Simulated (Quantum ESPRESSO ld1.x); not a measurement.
U XXXV, 58 electrons, occupied as [Kr] 4d10 4f12 (the NIST ground configuration). Method: scalar-relativistic Kohn-Sham, LDA (Slater exchange, Perdew-Zunger correlation), spin-polarised, spherical densities, point nucleus; open shells are filled with parallel spins first; computed with ld1.x of Quantum ESPRESSO 7.5.

Radial electron density D(r) = 4 pi r^2 rho(r):

```
   r/bohr * D(r) (the largest magnitude, 180, reaches the edge; | marks zero)
 0.001436 |          *
 0.001619 |           *
 0.001826 |             *
 0.002058 |               *
  0.00234 |                  *
 0.002638 |                    *
 0.002974 |                       *
 0.003353 |                         *
 0.003781 |                            *
 0.004263 |                              *
 0.004806 |                                 *
 0.005419 |                                   *
 0.006159 |                                     *
 0.006945 |                                       *
  0.00783 |                                       *
 0.008828 |                                        *
 0.009954 |                                       *
  0.01122 |                                      *
  0.01265 |                                     *
  0.01427 |                                    *
  0.01622 |                                   *
  0.01828 |                                   *
  0.02061 |                                    *
  0.02324 |                                      *
  0.02621 |                                          *
  0.02955 |                                              *
  0.03331 |                                                  *
  0.03756 |                                                     *
  0.04269 |                                                      *
  0.04813 |                                                     *
  0.05427 |                                                  *
  0.06119 |                                              *
  0.06899 |                                           *
  0.07779 |                                          *
   0.0877 |                                            *
  0.09889 |                                                *
   0.1124 |                                                   *
   0.1267 |                                                   *
   0.1429 |                                               *
   0.1611 |                                        *
   0.1816 |                                  *
   0.2048 |                              *
   0.2309 |                              *
   0.2603 |                                 *
   0.2959 |                                  *
   0.3336 |                                *
   0.3761 |                           *
   0.4241 |                   *
   0.4782 |            *
   0.5391 |      *
   0.6079 |  *
   0.6854 |*
    0.779 *
   0.8783 *
   0.9903 *
    1.117 *
```

D(r) has 4 maxima, at r = 0.00855, 0.0423, 0.119, 0.296 bohr, and minima at 0.0173, 0.0753, 0.217 bohr, inside which lie 1.84, 10.87, 30.57 electrons.

Timing: the calculation behind this took 0.77 s of wall time on one thread (processor not recorded).
